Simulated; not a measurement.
Results of a calculation; reference values are marked as such.
All-electron atom: Fr IV in [Hg] 6p3.5 5f0.5 (fractional occupations, a model configuration). Level of theory: scalar-relativistic Kohn-Sham, PBEsol, spin-polarised, spherical densities, point nucleus; open shells are filled with parallel spins first (spin-orbit coupling, left out, can overturn this in heavy ions) (a radial shooting solver on a logarithmic mesh with Libxc functionals).

Local quantities along the radius. ELF = 1/(1 + alpha^2) is the electron localisation function; alpha = (tau - tau_W)/tau_unif compares the Pauli kinetic energy density with that of the uniform gas (summed over spins); -r V(r) is the screened charge that the Kohn-Sham potential of spin up presents (atomic units); s = |grad rho|/(2 (3 pi^2)^(1/3) rho^(4/3)) is the reduced gradient; r v_xc is r times the local exchange-correlation potential of spin up (hartree bohr). tau is taken from the large components.

r (bohr)	ELF	alpha	-r V(r)	s	r v_xc
0.001724	0.999	0.02787	86.00	0.7373	-0.1884
0.002374	0.999	0.03484	85.61	0.6725	-0.2299
0.003243	0.998	0.04650	85.09	0.6381	-0.2783
0.004431	0.995	0.06796	84.39	0.6301	-0.3329
0.006053	0.988	0.1114	83.48	0.6479	-0.3902
0.008336	0.956	0.2134	82.24	0.6902	-0.4449
0.01139	0.826	0.4587	80.66	0.7352	-0.4865
0.01556	0.508	0.9833	78.64	0.7042	-0.5147
0.02125	0.334	1.412	76.08	0.4895	-0.5546
0.02904	0.497	1.006	72.92	0.2918	-0.6684
0.03999	0.726	0.6138	68.93	0.3260	-0.8151
0.05463	0.667	0.7065	64.21	0.4522	-0.8921
0.07463	0.373	1.296	58.66	0.4096	-0.9041
0.102	0.498	1.004	52.38	0.2063	-1.054
0.1404	0.709	0.6413	45.29	0.3411	-1.224
0.1918	0.390	1.251	37.93	0.4610	-1.160
0.2621	0.449	1.107	30.51	0.1561	-1.288
0.358	0.718	0.6270	23.46	0.3223	-1.488
0.493	0.434	1.143	17.32	0.5630	-1.316
0.6735	0.424	1.166	12.64	0.3492	-1.257
0.9202	0.659	0.7198	9.038	0.4772	-1.303
1.257	0.423	1.168	6.495	0.6855	-1.147
1.731	0.492	1.015	5.029	0.7019	-1.111
2.365	0.630	0.7664	4.249	1.140	-1.010
3.231	0.217	1.901	3.660	2.566	-0.6265
4.414	0.005	13.56	3.421	6.729	-0.4187
6.079	0.000	131.0	3.216	20.09	-0.2160

On this mesh the ELF has minima near r = 0.021, 0.088, 0.23, 0.57, 1.5 bohr, which separate the shells, and maxima near 0.047 (0.74), 0.14 (0.71), 0.36 (0.72), 0.92 (0.66), 2.4 (0.63).

Self-consistent cycle (total energy in hartree, residual of the potential): 1: -24224.51144, 2e+01; 2: -24245.41794, 1e+01; 3: -24250.19615, 1e+00; 4: -24249.93911, 7e-01; 5: -24249.97557, 5e-02; 6: -24249.98267, 4e-03; 7: -24249.98275, 6e-04; 8: -24249.98279, 4e-04; 9: -24249.98279, 1e-04; 10: -24249.98279, 4e-05; 11: -24249.98279, 9e-07; 12: -24249.98279, 6e-07; 13: -24249.98279, 4e-08; 14: -24249.98279, 6e-09.

Cost: the calculation behind this took 0.43 s on one thread of Intel Xeon Platinum 8375C. The host was shared with other jobs.
